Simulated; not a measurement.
**Ligand exchange: C4H9Br + CuNH2 → C4H11N + CuBr**

Species: C4H9Br (2-bromo-2-methylpropane) `CC(C)(C)Br`, singlet; CuNH2 `[NH2][Cu]`, singlet; C4H11N (tert-butylamine) `CC(C)(C)N`, singlet; CuBr (copper(i) bromide), singlet. The partners trade Br for NH2: C–Br and Cu–NH2 bonds give way to C–NH2 and Cu–Br.

Shapes, held fixed at every level: PBE0-D4/def2-TZVP. Flexible molecules stand in one conformer, not always the lowest. Programs: an electronic-structure code. The zero-point and thermal change to 298 K, harmonic and unscaled (PBE0-D4/def2-TZVP), is +7.6 kJ/mol.

```tsv
level	kind	ΔH(298 K) (kJ/mol)
HF/def2-TZVPP	Hartree–Fock	-216.5
SPW92/def2-TZVPP	LDA	-115.1
r2SCAN-D4/def2-TZVPP	meta-GGA	-124.1
B3LYP-D4/def2-TZVPP	global hybrid	-131.2
PBE0-D4/def2-TZVPP	global hybrid	-143.3
r2SCAN0-D4/def2-TZVPP	global hybrid	-151.8
wB97M-V/def2-TZVPP	range-separated hybrid	-146.7
```

wB97M-V/def2-TZVPP gives ΔH(298 K) = -146.7 kJ/mol; the levels span -216.5 to -115.1. The median of the levels is -143.3. No measured value is set beside it here. Relativity is left out for Br unless named.

Cost: 32 timed runs behind this (inputs of 2 to 16 atoms) took 0.75 s to 10 min of wall time each (median 5.5 s), on 2 to 4 threads of AMD EPYC 7R13 (where recorded), plus one NVIDIA H100 GPU for 8 of the runs. Some hosts and some GPUs were shared, and the program was a development build.
